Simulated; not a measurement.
A geometry optimisation was started from the structure below. TiF4, start shape: square pyramidal with the centre at the apex.

```xyz
5

Ti     0.0000     0.0000     0.7374
F      1.9767     0.0000    -0.1843
F      0.0000     1.9767    -0.1843
F     -1.9767     0.0000    -0.1843
F      0.0000    -1.9767    -0.1843
```
Charge 0, spin multiplicity 1.

What does the optimisation end at, by PBE0/def2-TZVP, restricted as run?

After 8 energy evaluations the energy has fallen by 154.7 kcal/mol and the intended bonds are there, in a shape that is square planar. The end point (D4h): first-order saddle, 207i cm⁻¹. The lowest imaginary mode moves mainly F2, F3, F4, F5.
Displaced along the imaginary mode, the structure relaxes by a further 56.5 kcal/mol and now the bonds are those of the previous point, in a shape that is tetrahedral (now against before: sorted bond angles differing by up to 70°). The end point (Td): minimum.

Final distances Ti1–F2 1.740 Å, Ti1–F3 1.740 Å, Ti1–F4 1.740 Å, Ti1–F5 1.740 Å; angles at Ti1 109, 109, 109, 109, 110, 110°.

Bonds are judged by distance (1.2 times the sum of covalent radii, 1.32 for bridging hydrogen, 1.5 where pieces are held stiffly; atoms across a flat four-ring of two O, N, S or halogen bridges, and doubly bridged s-block atoms, are not joined).
